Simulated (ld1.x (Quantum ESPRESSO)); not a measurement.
An all-electron radial function and its pseudo partner (francium)

Columns: radius, all-electron u(r) and pseudo u(r) of the 6p shell (level -13.20 eV) of francium in the configuration [Xe] 4f14 5d10 6s2 6p6 6d0 7s0.5 7p0.5; LDA (PZ), non-relativistic, TM scheme, ld1.x (Quantum ESPRESSO) 7.5.

```json
{"r (bohr)": "0.188", "all-electron": "-0.0254", "pseudo": "0.0142"}
{"r (bohr)": "0.375", "all-electron": "0.1830", "pseudo": "0.0556"}
{"r (bohr)": "0.562", "all-electron": "-0.2629", "pseudo": "0.1214"}
{"r (bohr)": "0.750", "all-electron": "-0.3834", "pseudo": "0.2078"}
{"r (bohr)": "0.938", "all-electron": "-0.1809", "pseudo": "0.3082"}
{"r (bohr)": "1.125", "all-electron": "0.1210", "pseudo": "0.4146"}
{"r (bohr)": "1.312", "all-electron": "0.3927", "pseudo": "0.5186"}
{"r (bohr)": "1.500", "all-electron": "0.5895", "pseudo": "0.6115"}
{"r (bohr)": "1.688", "all-electron": "0.7078", "pseudo": "0.6836"}
{"r (bohr)": "1.875", "all-electron": "0.7610", "pseudo": "0.7280"}
{"r (bohr)": "2.062", "all-electron": "0.7670", "pseudo": "0.7421"}
{"r (bohr)": "2.250", "all-electron": "0.7406", "pseudo": "0.7273"}
{"r (bohr)": "2.438", "all-electron": "0.6941", "pseudo": "0.6890"}
{"r (bohr)": "2.625", "all-electron": "0.6369", "pseudo": "0.6357"}
{"r (bohr)": "2.812", "all-electron": "0.5750", "pseudo": "0.5749"}
{"r (bohr)": "3.000", "all-electron": "0.5124", "pseudo": "0.5124"}
{"r (bohr)": "3.188", "all-electron": "0.4521", "pseudo": "0.4521"}
{"r (bohr)": "3.375", "all-electron": "0.3960", "pseudo": "0.3960"}
{"r (bohr)": "3.562", "all-electron": "0.3446", "pseudo": "0.3446"}
{"r (bohr)": "3.750", "all-electron": "0.2982", "pseudo": "0.2982"}
{"r (bohr)": "3.938", "all-electron": "0.2569", "pseudo": "0.2569"}
{"r (bohr)": "4.125", "all-electron": "0.2207", "pseudo": "0.2207"}
{"r (bohr)": "4.312", "all-electron": "0.1891", "pseudo": "0.1891"}
{"r (bohr)": "4.500", "all-electron": "0.1615", "pseudo": "0.1615"}
{"r (bohr)": "4.688", "all-electron": "0.1376", "pseudo": "0.1376"}
{"r (bohr)": "4.875", "all-electron": "0.1172", "pseudo": "0.1172"}
```

(1) How many radial nodes do the two functions have?

(2) At about which radius was the pseudo-wave matched?

(3) Is the pseudo-wave norm-conserving?

Results:

(1) The all-electron 6p function has n − l − 1 = 4 (the table is too coarse to show those close to the nucleus); the pseudo-wave has 0, since the states of the same l below it are removed with the core.

(2) 3.10 bohr. The columns agree to 0.0005 from 2.81 bohr on; several derivatives are matched, so the curves merge somewhat inside the radius.

(3) Yes: the TM scheme keeps the norm inside the radius equal to the all-electron one, which fixes the energy derivative of the logarithmic derivative at the level.

The run behind this took 4.2 s on one thread (processor not recorded).
